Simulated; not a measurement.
Gas-phase reaction in SMILES: CO[Si](N)(N)OC + 6 [H][H] (H2) -> 2 C (CH4) + 2 N (NH3) + 2 O (H2O) + [SiH4] (SiH4)
Geometries: B3LYP-D3(BJ)/def2-TZVP minima from the program, one conformer each, not searched for the lowest.
Geometry of the first species:
SMILES: CO[Si](N)(N)OC
```xyz
17

Si     0.0834    -0.4969    -0.0089
O     -1.0030     0.3066    -0.9515
C     -2.0390     1.1067    -0.4142
O      0.8535     0.5838     0.9675
C      1.5685     1.6964     0.4645
N      1.0299    -1.2897    -1.1761
N     -0.5456    -1.5954     1.1243
H     -2.6340     1.4960    -1.2409
H     -2.6910     0.5223     0.2427
H     -1.6402     1.9502     0.1584
H      2.3717     1.3801    -0.2086
H      2.0087     2.2294     1.3078
H      0.9129     2.3830    -0.0806
H      1.7606    -1.9380    -0.9414
H      1.0371    -1.0088    -2.1411
H     -0.6384    -1.3662     2.0984
H     -1.0260    -2.4382     0.8628
```
Charge 0, spin multiplicity 1.

Wanted: energy of full hydrogenation (electronic energy difference), in kJ/mol. Correlated levels leave the core frozen unless marked. Spin-orbit coupling is left out. No relativistic terms. Basis-set limits of correlation are two-point, X^-3; Hartree-Fock from the larger set. [CCSD(T)-MP2]/basis is that difference in the basis named.

RI-MP2/CBS(cc-pV(T+d)Z,cc-pV(Q+d)Z)+[CCSD(T)-MP2]/cc-pV(D+d)Z gives 12.9 kJ/mol.

Q: Another calculation gave -10.5 kJ/mol. Which level was it?
(A) BLYP/def2-TZVPD
(B) B2PLYP/def2-TZVPD
(C) r2SCANh/def2-TZVPD
(D) BHLYP/def2-TZVPD

A: D, BHLYP/def2-TZVPD. The others give 11.1 (B2PLYP), -24.6 (BLYP), 24.5 (r2SCANh) kJ/mol.
